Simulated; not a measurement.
Mo(C6H5CCH)(CO)3 (C₁₁H₆MoO₃), relaxed as a singlet with RKS PBE-D4/def2-SVP, starting from the GFN2-xTB geometry. Force threshold 0.03 eV/Å.

In the def2 sets Mo takes a core potential; there is no spin–orbit coupling.

Start:

Cartesian coordinates in Å:
```
Mo -0.845 0.241 -0.397
C 1.221 0.009 0.690
C 2.007 0.956 1.392
C 2.698 1.733 1.991
C 0.283 -0.790 1.367
C -0.415 -1.811 0.681
C -0.205 -1.999 -0.686
C 0.735 -1.198 -1.382
C 1.428 -0.195 -0.708
H 3.283 2.432 2.511
H 0.175 -0.688 2.444
H -1.063 -2.483 1.235
H -0.689 -2.823 -1.202
H 0.962 -1.415 -2.421
H 2.204 0.376 -1.210
C -2.313 0.836 0.704
O -3.160 1.162 1.398
C -2.166 0.203 -1.804
O -2.928 0.129 -2.653
C -0.683 2.111 -0.846
O -0.528 3.214 -1.103
```

```json
{"step": "1", "energy (eV)": "-19470.4622", "largest force component (eV/Å)": "2.314", "SCF passes": "26"}
{"step": "2", "energy (eV)": "-19470.8303", "largest force component (eV/Å)": "0.563", "SCF passes": "23"}
{"step": "3", "energy (eV)": "-19470.8501", "largest force component (eV/Å)": "0.156", "SCF passes": "24"}
{"step": "4", "energy (eV)": "-19470.8529", "largest force component (eV/Å)": "0.059", "SCF passes": "26"}
{"step": "5", "energy (eV)": "-19470.8534", "largest force component (eV/Å)": "0.024", "SCF passes": "25"}
```

Force components are those of the run's own axes.

End:

| atom | x (Å) | y (Å) | z (Å) |
| --- | --- | --- | --- |
| Mo1 | -0.8236 | 0.2230 | -0.3964 |
| C2 | 1.2681 | -0.0146 | 0.7139 |
| C3 | 2.0222 | 0.9713 | 1.4170 |
| C4 | 2.7004 | 1.7936 | 2.0208 |
| C5 | 0.2920 | -0.8216 | 1.3848 |
| C6 | -0.4236 | -1.8452 | 0.6811 |
| C7 | -0.2142 | -2.0273 | -0.7092 |
| C8 | 0.7506 | -1.2219 | -1.4051 |
| C9 | 1.4587 | -0.2109 | -0.7124 |
| H10 | 3.2832 | 2.5352 | 2.5498 |
| H11 | 0.1123 | -0.6583 | 2.4556 |
| H12 | -1.1631 | -2.4568 | 1.2148 |
| H13 | -0.7889 | -2.7868 | -1.2566 |
| H14 | 0.9101 | -1.3626 | -2.4825 |
| H15 | 2.1779 | 0.4277 | -1.2420 |
| C16 | -2.2936 | 0.8028 | 0.7860 |
| O17 | -3.1506 | 1.1282 | 1.5099 |
| C18 | -2.1644 | 0.1187 | -1.8374 |
| O19 | -2.9475 | 0.0274 | -2.6999 |
| C20 | -0.5900 | 2.1274 | -0.8633 |
| O21 | -0.4160 | 3.2508 | -1.1289 |

By distances, no bond broke or formed. The bond that changes most is Mo1–C20, from 1.93 to 1.97 Å (atoms count from 1).

No frequencies were taken in this run, so the end may be a saddle point.

Hardware: 2 threads of AMD EPYC 7R13 on a shared host and a share (18 GiB) of an NVIDIA H100 80GB HBM3. Wall time 11 s.
